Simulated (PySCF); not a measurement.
## C₄H₁₆AlNSi: full NMR table

| Quantity | Value |
| --- | --- |
| Formula | C4H16AlNSi |
| SMILES | C[N+](C)(C)[AlH2-][CH2][SiH3] |
| InChI | InChI=1S/C3H9N.CH5Si.Al.2H/c1-4(2)3;1-2;;;/h1-3H3;1H2,2H3;;; |
| Point group of the computed structure | C1 |
| Carbon signals | 2 |
| Proton signals | 4 |

Atoms are numbered as in `[CH3:1][N+:2]([CH3:3])([CH3:4])[AlH2-:5][CH2:6][SiH3:7]` (H(Xn): hydrogen on atom n).

[PySCF 2.14: σ from GIAO-KT2/pcSseg-1; geometry from PBE0-D3(BJ)/def2-SVP; one conformer; no relativistic terms; no solvent; one averaged value for each set of equivalent atoms]

References, each an isolated molecule treated in the same way: 1H (31.18 ppm) and 13C (183.22 ppm) and 29Si (361.05 ppm) against TMS; NH3 for 15N (264.30 ppm); 27Al (497.73 ppm) against AlH4-.

```tsv
carbon	δC, type	δH (multiplicity)	HMBC from (2–3 bonds)	span of the C tensor (ppm)
C1/C3/C4	48.8, CH3	2.46 (s)	H(Al5), H(C1)/H(C3)/H(C4)	72
C6	-17.4, CH2	-0.82 (m)	H(Al5), H(Si7)	25
```

Other nuclei:
```tsv
atoms	nucleus	environment	δ (ppm)	σ (ppm)
H(Al5)	1H	hydrogen on an aluminium bonded to C, N	4.23	26.95
H(Si7)	1H	hydrogen on a silicon bonded to C	4.18	27.00
Si7	29Si	silicon bonded to C, 3 H	-71.0	432.0
N2	15N	donor nitrogen of a Lewis adduct	52.3	212.0
Al5	27Al	aluminium bonded to C, N, 2 H	101.5	396.2
```

- δC 48.8: methyl carbon bonded to N; deshielded by the electronegative neighbour.
- δC -17.4: sp3 CH2 bonded to Al and Si; an electropositive neighbour leaves it electron-rich and shielded.
- δH 4.23: hydrogen on an aluminium bonded to C, N.
- δH 2.46: hydrogen on a methyl carbon bonded to N; its carbon carries N, an electronegative neighbour.
- δH -0.82: hydrogen on an sp3 CH2 bonded to Al and Si; an electropositive neighbour shields it, as in TMS itself.

Hydrides on Al or Ga are broadened by the quadrupolar metal nucleus. Shifts are as computed. Against solution values, carbons near 30 ppm lie about +2 ppm off and those near 130 ppm about -5 ppm. Of 1309 compounds with measured shifts, 239 miss one by over three times the rms of a fit or turn the order of signals round; such compounds aren't used in these exercises. Experimental scales use liquid or dissolved standards, which lie at an offset from isolated NH3 (liquid NH3: subtract about 20 ppm). Multiplicities follow the n + 1 count of equivalent neighbours, as no J values were calculated; m marks all less simple cases, F and P coupling included.

The KT2/pcSseg-1 NMR shielding run behind this (23 atoms in its input) took 1.7 min of wall time on one thread of Arm Neoverse N1, with a peak memory of 0.78 GiB. The host was shared with other jobs.
